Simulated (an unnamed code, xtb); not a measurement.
System: TeCl₃, net charge 0, doublet state. It need not be the lowest isomer of its formula. SMILES: Cl[Te](Cl)Cl

Atoms: Te1, Cl2, Cl3, Cl4. Bonds: Te1-Cl2, Te1-Cl3, Te1-Cl4.

Optimised bond lengths (Å) and angles (degrees) at several levels: GFN-FF with xtb; GFN1-xTB with xtb; GFN2-xTB with xtb; B3LYP-D3(BJ)/def2-TZVP with the unnamed code.

| coordinate | GFN-FF | GFN1-xTB | GFN2-xTB | B3LYP-D3(BJ)/def2-TZVP |
|---|---|---|---|---|
| Te1-Cl2 | 2.318 | 2.435 | 2.455 | 2.459 |
| Te1-Cl3 | 2.318 | 2.304 | 2.302 | 2.326 |
| Cl2-Te1-Cl3 | 90.4 | 91.8 | 88.1 | 92.4 |
| Cl2-Te1-Cl4 | 90.4 | 155.6 | 150.4 | 156.1 |
